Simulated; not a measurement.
Reaction (redistribution): `NB1N=C1O` + `[SiH3]C[SeH]` → `OC1=NB1` + `N[SiH2]C[SeH]`

Gas-phase electronic energies from the program, PBE0-D4/def2-TZVP geometries. CBS: MP2 limit from def2 TZ/QZ plus the TZ coupled-cluster correction, frozen cores. Functionals use def2-TZVPP. For Se outer-core shells are correlated without core-valence functions, which leaves a few kJ/mol of doubt a bond. Scalar relativity is left out up to krypton. One conformer a species, not always the lowest.

| level | ΔE (kJ/mol) |
| --- | --- |
| r2SCAN-D4 | 41.9 |
| ωB97X-V | 38.3 |
| MP2/def2-QZVPP | 34.2 |
| SCS-MP2/def2-QZVPP | 34.6 |

(1) What does CCSD(T)/CBS give? (An estimate is asked.)

Largest T1 diagnostic among the species: 0.014.

Answers

(1) The calculation gave: +35.2 kJ/mol. The listed levels differ from it by 6.7, 3.1, -1.0, -0.6 kJ/mol.

From PBE to PBE0 (25 % exact exchange), in def2-TZVPP and without D4, ΔE moves by −3.9 kJ/mol. The D4 term adds −4.2 kJ/mol with B3LYP and −2.3 kJ/mol with PBE0; it sums over pairs of atoms, weighted by their polarisabilities, and B3LYP, whose exchange is more repulsive, gets the larger term.

B3LYP here is the variant with VWN-RPA as its local correlation; programs differ in this.

CCSD(T)/CBS has its own doubt, a few kJ/mol and more with outer-core shells, so smaller differences from it don't rank the levels.

Wall times of runs on species here (6 to 11 atoms): PBE0-D4/def2-TZVPP single point (4 runs), 1.2 to 3.9 s each on 2 to 4 threads; PBE0-D4/def2-TZVP vibrational analysis (3 runs), 36 s to 2.4 min each on 2 threads. They ran on Arm Neoverse V1 or Arm Neoverse V2. The hosts were shared, so the times are rough. The program was a development build.
